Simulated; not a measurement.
# C2H3O2⁻ ··· C3H3N

The pair of C2H3O2⁻ (SMILES CC(=O)[O-], atoms 1–7) and C3H3N (SMILES C=CC#N, atoms 8–14), both closed shells, in one local arrangement (a lower one may exist), relaxed at PBE0-D4/def2-TZVPD:

```json
{"atom": "C1", "x (Å)": "0.1688", "y (Å)": "-0.2742", "z (Å)": "-3.0326"}
{"atom": "C2", "x (Å)": "0.1924", "y (Å)": "-0.1544", "z (Å)": "-1.4988"}
{"atom": "O3", "x (Å)": "1.2291", "y (Å)": "-0.5545", "z (Å)": "-0.9252"}
{"atom": "O4", "x (Å)": "-0.8457", "y (Å)": "0.3131", "z (Å)": "-0.9755"}
{"atom": "H5", "x (Å)": "-0.3715", "y (Å)": "-1.1883", "z (Å)": "-3.3007"}
{"atom": "H6", "x (Å)": "1.1793", "y (Å)": "-0.3411", "z (Å)": "-3.4404"}
{"atom": "H7", "x (Å)": "-0.3685", "y (Å)": "0.5668", "z (Å)": "-3.4771"}
{"atom": "C8", "x (Å)": "0.7593", "y (Å)": "-0.1714", "z (Å)": "2.1160"}
{"atom": "C9", "x (Å)": "-0.4691", "y (Å)": "0.3370", "z (Å)": "2.0212"}
{"atom": "C10", "x (Å)": "-1.2244", "y (Å)": "0.7229", "z (Å)": "3.1617"}
{"atom": "N11", "x (Å)": "-1.8544", "y (Å)": "1.0426", "z (Å)": "4.0761"}
{"atom": "H12", "x (Å)": "1.2454", "y (Å)": "-0.3161", "z (Å)": "3.0765"}
{"atom": "H13", "x (Å)": "1.2594", "y (Å)": "-0.4381", "z (Å)": "1.1828"}
{"atom": "H14", "x (Å)": "-0.9000", "y (Å)": "0.4558", "z (Å)": "1.0162"}
```

Basis: def2-TZVPPD, with def2-QZVPPD for the basis limit; cores frozen in the correlated methods. B3LYP uses VWN-RPA correlation. Extrapolation: Hartree–Fock as exp(−7.88 √X), correlation as X^−2.97. Interaction energies count from these two fragments, frozen as in the pair, with the counterpoise correction; negative means bound.

Task: What is the interaction energy by CCSD(T) at an estimated basis limit (MP2 extrapolated from triple and quadruple zeta, plus CCSD(T) − MP2 in triple zeta)? (To be estimated.)

Result: By the calculation: -85.2 kJ/mol. Hartree–Fock alone gives -73.0 kJ/mol at the basis limit. It counts from the two fragments frozen as in the pair.

The same quantity by other methods in triple zeta, and each one's difference from that estimate:
```json
{"method": "PBE-D4", "E_int (kJ/mol)": "-89.0", "difference": "-3.8"}
{"method": "revPBE-D4", "E_int (kJ/mol)": "-83.7", "difference": "1.6"}
{"method": "BLYP-D4", "E_int (kJ/mol)": "-85.1", "difference": "0.1"}
{"method": "r2SCAN-D4", "E_int (kJ/mol)": "-89.4", "difference": "-4.2"}
{"method": "B97M-V", "E_int (kJ/mol)": "-87.2", "difference": "-2.0"}
{"method": "PBE0-D4", "E_int (kJ/mol)": "-90.0", "difference": "-4.8"}
{"method": "B3LYP-D4", "E_int (kJ/mol)": "-87.9", "difference": "-2.7"}
{"method": "HSE06-D4", "E_int (kJ/mol)": "-89.8", "difference": "-4.6"}
{"method": "wB97X-V", "E_int (kJ/mol)": "-86.0", "difference": "-0.8"}
{"method": "wB97M-V", "E_int (kJ/mol)": "-86.3", "difference": "-1.0"}
{"method": "B2PLYP", "E_int (kJ/mol)": "-79.9", "difference": "5.4"}
{"method": "HF", "E_int (kJ/mol)": "-72.8", "difference": "12.4"}
{"method": "MP2", "E_int (kJ/mol)": "-80.7", "difference": "4.5"}
{"method": "CCSD", "E_int (kJ/mol)": "-79.1", "difference": "6.2"}
{"method": "CCSD(T)", "E_int (kJ/mol)": "-81.6", "difference": "3.7"}
```
Differences are method less estimate.

Task: Which atoms make the shortest contact between the fragments?

Result: O4 and H14, 2.00 Å apart.

Energy to bend the free fragments (PBE0-D4 minima) into their shapes in the pair, CCSD(T)/def2-TZVPPD: C2H3O2⁻ 0.2 kJ/mol; C3H3N 2.3 kJ/mol. This must be added to the interaction energy to get the binding energy from relaxed fragments.

Basis-set superposition shift (counterpoise-corrected less uncorrected): CCSD(T) 4.4; MP2 4.4; HF 0.3; PBE0-D4 0.3; wB97M-V 0.3 kJ/mol.

T1 diagnostic: at most 0.018. The restricted Hartree–Fock reference is unstable towards an unrestricted one at one or more of these structures.

For scale, one of the runs: CCSD(T)/def2-TZVPPD, 404 basis functions, launched by `dft run in.yaml --threads 2 --pin off --events-out ev --progress --plain --max-ram 22528MiB --backend cuda --devices 0, --max-vram 18GiB`. Hardware: 2 CPU threads of an AMD EPYC 7R13 and a share of one NVIDIA H100, shared host. Wall time 56 s; peak host memory 1.9 GiB.
